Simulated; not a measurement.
```yaml
crystal:
  periodic: [false, false, false]
  atoms:
    - {symbol: Sb, position_ang: [-1.480263, -1.474362, 1.162259]}
    - {symbol: Sb, position_ang: [1.703399, -1.694005, -1.428062]}
    - {symbol: Sb, position_ang: [-1.707388, 1.695302, -1.400961]}
    - {symbol: Sb, position_ang: [1.469523, 1.481262, 1.162424]}
    - {symbol: Al, position_ang: [-3.367944, -0.147949, -0.238672]}
    - {symbol: Al, position_ang: [-0.156321, -3.338629, -0.270447]}
    - {symbol: Al, position_ang: [-0.002832, 0.000728, 2.907507]}
    - {symbol: Al, position_ang: [3.344986, 0.161546, -0.259513]}
    - {symbol: Al, position_ang: [0.139734, 3.358758, -0.248888]}
    - {symbol: H, position_ang: [-2.445917, -2.459764, 2.196580]}
    - {symbol: H, position_ang: [0.914410, -0.900174, -2.733267]}
    - {symbol: H, position_ang: [2.689927, -2.679344, -2.441168]}
    - {symbol: H, position_ang: [-2.641811, 2.628380, -2.509406]}
    - {symbol: H, position_ang: [-0.857134, 0.840583, -2.629650]}
    - {symbol: H, position_ang: [2.444811, 2.456405, 2.197569]}
    - {symbol: H, position_ang: [-4.014813, -1.032611, -1.419776]}
    - {symbol: H, position_ang: [-4.324670, 0.720787, 0.724342]}
    - {symbol: H, position_ang: [-1.047197, -3.976521, -1.452300]}
    - {symbol: H, position_ang: [0.715966, -4.304331, 0.681870]}
    - {symbol: H, position_ang: [0.983424, -0.984425, 3.717026]}
    - {symbol: H, position_ang: [-0.987853, 0.983839, 3.721357]}
    - {symbol: H, position_ang: [4.304061, -0.713002, 0.697136]}
    - {symbol: H, position_ang: [3.990652, 1.055168, -1.435030]}
    - {symbol: H, position_ang: [-0.727138, 4.321403, 0.710147]}
    - {symbol: H, position_ang: [1.023187, 3.998556, -1.434877]}
basis:
  gaussian: {orbitals: def2-TZVPD, initial_orbitals: start.molden}
total_charge: -1
hamiltonian: {xc: pbe0, dispersion: d4}
scf: {omitted_lower_state_checks: [starts]}
output: {orbitals: {seedname: orbitals}}
```

The file start.molden holds the orbitals of an earlier run on this structure, at another level or in another basis.

```sh
$ dft run in.yaml --threads 4 --pin off --events-out ev --progress --plain --max-ram 6963MiB
```

Problem. Does this run fit into the memory that it is given?

Solution. No. It has 583 basis functions, and the program plans for 11 GiB where 7 GiB are given.

The PBE0-D4/def2-TZVPD single point behind this (25 atoms in its input) lasted 29 s of wall time on 4 threads of Arm Neoverse V2. The host was shared with other jobs. The program was a development build.
